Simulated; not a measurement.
Pa I, 91 electrons, occupied as [Rn] 5f2 6d1 7s2. All-electron calculation, scalar-relativistic Kohn-Sham, r2SCAN, spin-polarised, spherical densities, finite nucleus; open shells are filled with parallel spins first (spin-orbit coupling, left out, can overturn this in heavy ions); meta-GGA in the generalised Kohn-Sham scheme; Fermi nuclear charge, rms radius 5.6995 fm. Program: a radial shooting solver on a logarithmic mesh with Libxc functionals.

X-ray form factor f0, the Fourier transform of the density (f0(0) = 91):

sin(theta)/lambda (1/angstrom),f0 (electrons)
0.05,89.182
0.1,85.091
0.15,80.532
0.2,76.069
0.25,71.792
0.3,67.784
0.4,60.742
0.5,54.821
0.6,49.694
0.8,41.277
1,34.875
1.25,28.711
1.5,23.829
2,17.313

Timing: the calculation behind this took 0.37 s (wall time) on one thread (processor not recorded).
